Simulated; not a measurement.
Reactions of AlFH4OSi (`[OH][Al]([F])[SiH3]`).

Gas-phase electronic energies from the program, PBE0-D4/def2-TZVP geometries. CCSD(T)/CBS is the MP2 limit (def2-TZVPP, def2-QZVPP) plus CCSD(T) − MP2 in def2-TZVPP, frozen cores. This one scheme is used for every species. DFT in def2-TZVPP. B3LYP here is the variant with VWN-RPA as its local correlation; programs differ in this. def2 core potentials past Kr. For Sn, Te outer-core shells are correlated without core-valence functions, which leaves a few kJ/mol of doubt a bond. One conformer a species, not always the lowest.

```csv
reaction,r2SCAN-D4 (eV),B3LYP-D4 (eV),PBE-D4 (eV),CCSD(T)/CBS(def2) (eV)
`[OH][Al]([F])[SiH3]` + H₂S → `[OH][Al]([F])[SH]` + SiH₄,-1.03,-0.99,-0.87,-1.02
`[OH][Al]([F])[SiH3]` + NH₃ → `[NH2][Al]([F])[SiH3]` + H₂O,0.49,0.49,0.46,0.46
`[OH][Al]([F])[SiH3]` + H–F → `[F][Al]([F])[SiH3]` + H₂O,-0.48,-0.47,-0.46,-0.48
`[OH][Al]([F])[SiH3]` + silanol → `[OH][Al]([F])[O][SiH3]` + SiH₄,-1.46,-1.50,-1.21,-1.50
`[OH][Al]([F])[SiH3]` + NH₃ → `[NH2][Al]([OH])[F]` + SiH₄,-0.76,-0.77,-0.56,-0.78
`[OH][Al]([F])[SiH3]` + CH₃SH → `C[S][Al]([F])[SiH3]` + H₂O,0.34,0.38,0.25,0.32
`[OH][Al]([F])[SiH3]` + `C[SiH3]` → `C[SiH2][Al]([F])[SiH3]` + H₂O,1.52,1.54,1.30,1.50
`[OH][Al]([F])[SiH3]` + `[SnH4]` → `[OH][Al]([SiH3])[SnH3]` + H–F,1.56,1.57,1.37,1.47
`[OH][Al]([F])[SiH3]` + H₂Te → `[OH][Al]([F])[TeH]` + SiH₄,-1.04,-1.01,-0.92,-1.09
```

Largest T1 diagnostic: 0.014, for `[OH][Al]([SiH3])[SnH3]`.

Wall times of runs on species here (2 to 13 atoms): PBE-D4/def2-TZVPP single point (20 runs), 0.2 to 3.6 s each; PBE0-D4/def2-TZVP vibrational analysis (17 runs), 0.8 s to 2.7 min each. They ran on 2 to 4 threads of various AMD EPYC, Arm Neoverse and Intel Xeon processors (where recorded). Some hosts were shared with other jobs. The program was a development build.
